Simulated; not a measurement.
Problem. Bk2+, configuration [Rn] 5f9. All-electron calculation, scalar-relativistic Kohn-Sham, LDA (Slater exchange, Perdew-Wang correlation), spin-polarised, spherical densities, finite nucleus; open shells are filled with parallel spins first (spin-orbit coupling, left out, can overturn this in heavy ions); Fermi nuclear charge, rms radius 5.82 fm (estimated from 0.836 A^(1/3) + 0.57 fm). Program: a radial shooting solver on a logarithmic mesh with Libxc functionals. Some entries of the table are withheld. Estimate them.

| orbital | occ. | eigenvalue (hartree) | <1/r> (bohr^-1) | <r^2> (bohr^2) |
|---|---|---|---|---|
| 1s down | 1 | -4850.048 | 135.1 | 0.0002250 |
| 1s up | 1 | -4850.048 | 135.1 | 0.0002250 |
| 2s up | 1 | -926.2271 | 31.90 | 0.003336 |
| 2s down | 1 | -926.2258 | 31.90 | 0.003336 |
| 2p up | 3 | -755.2012 | 25.85 | 0.003070 |
| 2p down | 3 | -755.2000 | 25.85 | 0.003070 |
| 3s up | 1 | -238.1654 | 11.70 | 0.02139 |
| 3s down | 1 | -238.1440 | 11.70 | 0.02138 |
| 3p up | 3 | -191.2680 | 10.02 | 0.02342 |
| 3p down | 3 | -191.2456 | 10.02 | 0.02342 |
| 3d up | 5 | -153.6918 | 9.235 | 0.01959 |
| 3d down | 5 | -153.6737 | 9.236 | 0.01959 |
| 4s up | 1 | -62.85010 | 5.127 | 0.09757 |
| 4s down | 1 | -62.83422 | 5.127 | 0.09757 |
| 4p up | 3 | -47.55541 | 4.446 | 0.1155 |
| 4p down | 3 | -47.54067 | 4.446 | 0.1155 |
| 4d up | 5 | -33.27058 | 4.014 | 0.1252 |
| 4d down | 5 | -33.25435 | 4.015 | 0.1251 |
| 4f up | 7 | -18.54162 | 3.677 | 0.1204 |
| 4f down | 7 | -18.51901 | 3.677 | 0.1203 |
| 5s up | 1 | -14.68561 | 2.357 | 0.4042 |
| 5s down | 1 | -14.61649 | 2.362 | 0.4030 |
| 5p up | 3 | -9.82330 | 2.014 | 0.5191 |
| 5p down | 3 | -9.73746 | 2.019 | 0.5173 |
| 5d up | 5 | -5.01951 | 1.684 | 0.7091 |
| 5d down | 5 | -4.92013 | 1.688 | 0.7072 |
| 6s up | 1 | -2.56489 | 0.9998 | 1.962 |
| 6s down | 1 | -2.47418 | 0.9919 | 1.990 |
| 6p up | 3 | -1.42853 | 0.7767 | 3.113 |
| 6p down | 3 | -1.36211 | 0.7641 | 3.207 |
| 5f up | 7 | -0.69524 | 1.109 | 1.807 |
| 5f down | 2 | -0.60085 | 1.089 | 1.947 |
| 7s up | 0 | -0.56815 | 0.3837 | 11.92 |
| 7s down | 0 | -0.55216 | 0.3768 | 12.34 |
| 6d up | 0 | -0.50298 | 0.4786 | (1) |
| 6d down | 0 | -0.47524 | 0.4610 | (2) |
| 7p up | 0 | -0.36243 | 0.2928 | 20.54 |
| 7p down | 0 | -0.35335 | 0.2873 | 21.36 |
| 6f up | 0 | (3) | (4) | 59.48 |
| 6f down | 0 | (5) | (6) | 61.93 |

Solution. 
(1) 6d up <r^2> (bohr^2): 7.950
(2) 6d down <r^2> (bohr^2): 8.524
(3) 6f up eigenvalue (hartree): -0.14323
(4) 6f up <1/r> (bohr^-1): 0.1673
(5) 6f down eigenvalue (hartree): -0.14150
(6) 6f down <1/r> (bohr^-1): 0.1646

Time and hardware: the run behind this took 0.36 s of wall time on one thread (processor not recorded).
